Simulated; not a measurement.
Cost and result for the atomization energy of CH$_{8}$O$_{2}$Si$_{2}$ (`C[SiH](O)O[SiH3]`) (13 atoms, 12 bonds).

```
atom   x (Å)   y (Å)   z (Å)
  C1  -1.393   1.296  -0.281
 Si2  -0.943  -0.461   0.073
  O3  -1.015  -0.636   1.706
  O4   0.553  -0.811  -0.491
 Si5   2.140  -0.439  -0.378
  H6  -2.406   1.512   0.066
  H7  -1.346   1.501  -1.353
  H8  -0.709   1.980   0.229
  H9  -1.848  -1.436  -0.588
 H10  -0.925  -1.519   2.066
 H11   2.326   1.028  -0.212
 H12   2.815  -0.881  -1.623
 H13   2.750  -1.134   0.785
```

Total charge 0; spin multiplicity 1. Geometry: relaxed with PBE0-D4/def2-TZVP. It is one conformer, not always the lowest. Program: an electronic-structure code. All runs use 2 threads of an AMD EPYC 7R13 on a shared host and a share of an NVIDIA H100 80 GB. Times are those of one run each, without the atoms' runs, and a repeat can differ threefold. Electronic energies, without spin–orbit coupling; frozen cores. CCSD(T)/CBS adds CCSD(T) − MP2 in def2-TZVPP to the MP2 limit, and its time is that of the two runs behind it. T1 = 0.011. B3LYP takes the VWN-RPA correlation (the form of Gaussian; ORCA's B3LYP/G).

CCSD(T)/CBS is a level of theory with its own doubt, some kJ/mol a heavy atom from the limit and from the frozen cores, so smaller differences don't rank the functionals.

| level | functions | wall time | atomization (kcal/mol) | difference from CCSD(T)/CBS | per bond |
| --- | --- | --- | --- | --- | --- |
| PBE-D4/def2-TZVPP (with forces) | 289 | 1.9 s | 1146.3 | -6.6 | -0.6 |
| PBE0-D4/def2-TZVPP | 289 | 2.9 s | 1133.8 | -19.1 | -1.6 |
| r2SCAN-D4/def2-TZVPP (with forces) | 289 | 3.5 s | 1147.6 | -5.3 | -0.4 |
| B2PLYP/def2-TZVPP | 289 | 4 s | 1135.2 | -17.7 | -1.5 |
| B3LYP-D4/def2-TZVPP (with forces) | 289 | 4.1 s | 1145.0 | -7.9 | -0.7 |
| ωB97X-V/def2-TZVPP | 289 | 4.6 s | 1152.0 | -0.9 | -0.1 |
| MP2/def2-QZVPP | 551 | 5.5 s | 1154.7 | 1.8 | 0.1 |
| CCSD(T)/def2-TZVPP | 289 | 6.5 s | 1122.0 | -30.9 | -2.6 |
| ωB97M-V/def2-TZVPP (with forces) | 289 | 8 s | 1150.8 | -2.1 | -0.2 |
| CCSD(T)/CBS(def2) | – | 12 s | 1152.9 | 0.0 | 0.0 |

The D4 term adds +10.5 kcal/mol with B3LYP and +5.6 kcal/mol with PBE0; it sums over pairs of atoms, weighted by their polarisabilities, and B3LYP, whose exchange is more repulsive, gets the larger term. In def2-TZVPP, CCSD(T) changes the Hartree–Fock value by +261.2 kcal/mol (the triples alone add +12.5 kcal/mol) and MP2 changes it by +275.2 kcal/mol; breaking electron pairs costs correlation energy, which Hartree–Fock lacks. From PBE to PBE0 (25 % exact exchange), in def2-TZVPP and without D4, the atomization energy moves by −11.6 kcal/mol: exact exchange takes away binding that semilocal exchange gives to molecules.
